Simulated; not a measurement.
All-electron atom: the californium ion Cf3+ in [Hg] 5f9 6p5.75 6f0.25 (fractional occupations, a model configuration). Method: scalar-relativistic Kohn-Sham, LDA (Slater exchange, Perdew-Zunger correlation), spin-polarised, spherical densities, finite nucleus; open shells are filled with parallel spins first (spin-orbit coupling, left out, can overturn this in heavy ions); Fermi nuclear charge, rms radius 5.84 fm (estimated from 0.836 A^(1/3) + 0.57 fm); computed with a radial shooting solver on a logarithmic mesh with Libxc functionals.

Radial electron density D(r) = 4 pi r^2 rho(r):

```
   r/bohr * D(r) (the largest magnitude, 196, reaches the edge; | marks zero)
 0.003128 |                           *
  0.00367 |                               *
 0.004342 |                                  *
 0.005095 |                                     *
 0.006027 |                                       *
 0.007073 |                                        *
 0.008367 |                                       *
 0.009818 |                                      *
  0.01161 |                                     *
  0.01363 |                                   *
  0.01612 |                                  *
  0.01892 |                                    *
  0.02238 |                                        *
  0.02627 |                                             *
  0.03107 |                                                   *
  0.03646 |                                                      *
  0.04313 |                                                     *
  0.05062 |                                                 *
  0.05987 |                                            *
  0.07026 |                                           *
  0.08312 |                                              *
  0.09754 |                                                   *
   0.1154 |                                                    *
   0.1354 |                                              *
   0.1602 |                                     *
    0.188 |                                 *
   0.2223 |                                    *
   0.2609 |                                       *
   0.3087 |                                   *
   0.3622 |                          *
   0.4285 |                 *
   0.5028 |             *
   0.5948 |             *
    0.698 |            *
   0.8257 |         *
    0.969 |      *
    1.146 |    *
    1.345 |   *
    1.591 |  *
    1.867 | *
    2.209 |*
    2.592 *
    3.066 *
    3.598 *
    4.257 *
    4.995 *
    5.909 *
    6.934 *
    8.203 *
    9.626 *
    11.39 *
```

D(r) has 4 maxima, at r = 0.00754, 0.0386, 0.109, 0.263 bohr, and minima at 0.0156, 0.0681, 0.189 bohr, inside which lie 1.82, 10.74, 30.18 electrons.

Cost: the run behind this took 0.4 s on one thread (processor not recorded).
